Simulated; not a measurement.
Ionisation ladder of rhenium, from Re III to Re V. Each ion is in the ground configuration listed by NIST, and IE = E(next ion) - E(this ion). Method: scalar-relativistic Kohn-Sham, LDA (Slater exchange, Perdew-Wang correlation), spin-polarised, spherical densities, finite nucleus; open shells are filled with parallel spins first (spin-orbit coupling, left out, can overturn this in heavy ions); Fermi nuclear charge, rms radius 5.3698 fm; computed with a radial shooting solver on a logarithmic mesh with Libxc functionals.

species  configuration  E (hartree)  IE, Delta-SCF (eV)  -e(HOMO) (eV)   HOMO  <r> HOMO (bohr)  IE, NIST (eV)    kind  error (eV)
Re III   [Xe] 4f14 5d5  -16678.9977              28.545         22.828  5d up             1.77             27  theory      +1.545
Re IV    [Xe] 4f14 5d4  -16677.9487              40.714         34.463  5d up             1.67             39  theory      +1.614
Re V     [Xe] 4f14 5d3  -16676.4525              53.827         47.139  5d up             1.59             52  theory      +1.927

Reference values: NIST Atomic Spectra Database (exp. = measured, semi-emp. = semi-empirical, theory = theoretical value adopted there). Errors are taken from the NIST values before rounding. The ionisation energy per charge of the ion left behind rises most, in proportion, at Re IV ([Xe] 4f14 5d4), from 9.515 to 10.178 eV. Open shells are spherical and high-spin; term and fine-structure splittings are not resolved. Spin-orbit splitting is averaged out at the scalar-relativistic level.

Cost: 4 timed runs behind this took 0.32 to 5.8 s of wall time each, on one thread (processor not recorded).
